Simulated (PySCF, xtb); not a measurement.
Al2(mu-OH)2(H)4 (Al2H6O2), SMILES [OH][AlH2].[OH][AlH2] (of the two monomers; the molecule is their bridged dimer), neutral, multiplicity 1.

GFN2-xTB (xtb) at its own geometry gives an orbital gap of 6.05 eV and a dipole moment of 0.00 D.

Coordinates come from a TPSSh-D3(BJ)/def2-SVP optimisation. A frequency run showed that this geometry is not a minimum. The isomer is the one that the SMILES or the coordinates give; other isomers of the formula were not compared.

What does M06-2X/def2-TZVP in PySCF give? (An estimate is asked for; the answer gives what the named calculation found.)

gap 8.88 eV (levels -8.89 and -0.01 eV), dipole 0.00 D.
